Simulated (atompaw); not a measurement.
## Scattering properties, PAW (atompaw) potential for polonium

atompaw 4.2.0.5 input, output lines left out:

```
Po 84
LDA-PW scalarrelativistic loggrid 2001 logderivrange -5 5 251
6 6 5 4 0 0
6 1 3.5
0 0 0
c
c
c
c
c
v
c
c
c
c
v
c
c
v
c
2
2.30 2.30 2.15 1.75
y
-1
n
y
1.2
n
y
-1
n
custom rrkj vanderbiltortho sinc
bessel
1.90
2.30
2.30
2.30
2.30
2.00
```

The phase is arctan(r·u′/u) with u = r·R(r), unwrapped; energies in Ry, scanned from -5 to 5 Ry. A pole is an energy at which the radial function vanishes at the test radius. The pseudo phase is shifted by a multiple of π to meet the all-electron one at the reference energy, and phase errors are pseudo minus all-electron; the curves can meet again beyond the range given. Levels narrower than the energy grid can be missing from the lists of poles.

Problem. For each channel, where are the poles, and over which energies does the pseudopotential scatter like the atom?

Solution.

| channel | radius (bohr) | reference energy (Ry) | poles, all-electron | poles, pseudo | unbroken range about the reference energy with phases within 0.05 rad | phase error 1 Ry above the reference energy (rad) |
| --- | --- | --- | --- | --- | --- | --- |
| s | 2.31 | -1.55 | 0.25 | 0.23, 2.63 | below 1.6 | -0.000 |
| p | 2.31 | -0.69 | 2.46 | 2.46 | the whole range | -0.000 |
| d | 2.31 | -2.75 | -2.56 | -2.56 | below 1.2 | +0.000 |

Phases in the d channel:

```
E (Ry)  all-electron  pseudo
 -5.00         1.350   1.351
 -4.76         1.341   1.342
 -4.52         1.330   1.331
 -4.28         1.316   1.318
 -4.04         1.299   1.300
 -3.80         1.274   1.276
 -3.56         1.236   1.237
 -3.32         1.161   1.162
 -3.08         0.923   0.925
 -2.84        -0.838  -0.837
 -2.60        -1.541  -1.541
 -2.36        -1.669  -1.668
 -2.12        -1.726  -1.725
 -1.88        -1.762  -1.762
 -1.64        -1.791  -1.791
 -1.40        -1.817  -1.816
 -1.16        -1.842  -1.842
 -0.92        -1.868  -1.868
 -0.68        -1.897  -1.897
 -0.44        -1.929  -1.929
 -0.20        -1.968  -1.967
  0.04        -2.016  -2.014
  0.28        -2.076  -2.071
  0.52        -2.154  -2.146
  0.76        -2.262  -2.246
  1.00        -2.414  -2.383
  1.24        -2.636  -2.576
  1.48        -2.947  -2.844
  1.72        -3.325  -3.178
  1.96        -3.680  -3.522
  2.20        -3.950  -3.807
  2.44        -4.137  -4.016
  2.68        -4.266  -4.163
  2.92        -4.359  -4.269
  3.16        -4.427  -4.348
  3.40        -4.480  -4.408
  3.64        -4.522  -4.455
  3.88        -4.556  -4.492
  4.12        -4.585  -4.523
  4.36        -4.609  -4.549
  4.60        -4.630  -4.571
  4.84        -4.649  -4.590
```

Time and hardware: the atompaw run behind this took 19 s of wall time on one thread (processor not recorded).
